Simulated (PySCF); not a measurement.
# The 17-electron isoelectronic series, non-relativistic

All values are computed (PySCF 2.14, energy differences of UHF-based or UKS calculations, no spin-orbit coupling). Each ion has its own even-tempered basis scaled to its charge (21s15p6d5f for the first); frozen: 1s2. Ionisation energies in eV.

```csv
ion,configuration,UHF,LDA,PBE,PBE0,r2SCAN,MP2 (outer shells),CCSD (outer shells),"NIST (with spin-orbit, Breit and QED)"
Ar⁺,[Ne] 3s2 3p5 (2P),26.361,27.825,27.593,27.605,27.666,27.135,n/a,27.630
Fe⁹⁺,[Ne] 3s2 3p5 (2P),259.91,261.73,261.51,261.54,261.68,260.81,260.74,262.1 ± 0.12 (s)
Se¹⁷⁺,[Ne] 3s2 3p5 (2P),690.94,693.00,692.87,692.86,693.03,691.92,691.83,693.4 ± 0.7 (s)
Mo²⁵⁺,[Ne] 3s2 3p5 (2P),1316.3,1318.5,1318.5,1318.4,1318.6,1317.2,1317.1,1319.6 ± 1.4 (s)
Sn³³⁺,[Ne] 3s2 3p5 (2P),2135.5,2137.8,2138.0,2137.9,2138.0,2136.4,2136.3,2142.1 ± 2.1 (s)
Ce⁴¹⁺,[Ne] 3s2 3p5 (2P),3148.4,3150.8,3151.2,3151.0,3151.2,3149.3,3149.2,3176 ± 4 (t)
Gd⁴⁷⁺,[Ne] 3s2 3p5 (2P),4035.1,4037.5,4038.1,4037.9,4038.0,4036.1,4036.0,4080 ± 4 (t)
Hf⁵⁵⁺,[Ne] 3s2 3p5 (2P),5386.9,5389.3,5390.0,5389.8,5389.8,5387.8,5387.7,5468 ± 5 (t)
Hg⁶³⁺,[Ne] 3s2 3p5 (2P),6931.9,6934.4,6935.3,6935.0,6935.1,6932.9,6932.8,7066 ± 19 (t)
Ra⁷¹⁺,[Ne] 3s2 3p5 (2P),8670.7,8673.2,8674.3,8673.9,8673.9,8671.6,8671.5,8880 ± 60 (t)
Pu⁷⁷⁺,[Ne] 3s2 3p5 (2P),10101.6,10104.1,10105.3,10104.9,10104.9,10102.5,10102.4,10390 ± 120 (t)
No⁸⁵⁺,[Ne] 3s2 3p5 (2P),12178.5,12181.0,12182.5,12182.0,12182.0,12179.5,12179.4,12600 ± 220 (t)
Ds⁹³⁺,[Ne] 3s2 3p5 (2P),14449.3,14451.8,14453.4,14453.0,14453.0,14450.2,14450.1,15000 ± 400 (t)
```

Each ion has its own basis, so a series isn't perfectly smooth.

NIST values marked (s) are semi-empirical, (t) theoretical. Open shells are high-spin determinants of the terms that Hund's rules give.

All relativistic terms are absent from the calculated values; where these lie close to NIST, scalar and spin-orbit shifts of opposite sign can cancel.
